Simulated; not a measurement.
Results at the PBE0-D4/def2-TZVP geometry: HOMO energy (PBE/def2-TZVPP) -6.45 eV; zero-point energy (PBE0-D4/def2-TZVP) 137.3 kJ/mol; LUMO energy (PBE/def2-TZVPP) -2.37 eV.

Each molecule was computed in one conformer, which needn't be the lowest.

(1) Which molecule gave them?
A. `C1=CSCC1`
B. `O[SiH2][GaH][OH]`
C. `NB1N=C1O`
D. `O[BH][Sb]([SH])[SH]`

Results:

(1) B. The others give `NB1N=C1O`: -5.78, 146.1, -0.74; `O[BH][Sb]([SH])[SH]`: -5.33, 122.7, -2.64; `C1=CSCC1`: -4.76, 236.4, -0.77.

Wall-clock times of runs on species here: PBE0-D4/def2-TZVP vibrational analysis (4 runs), 47 s to 3.2 min each. They ran on 2 to 4 threads of various AMD EPYC and Arm Neoverse processors (where recorded), plus one NVIDIA H100 GPU for one of the runs. Some shared hosts and GPUs; development build.
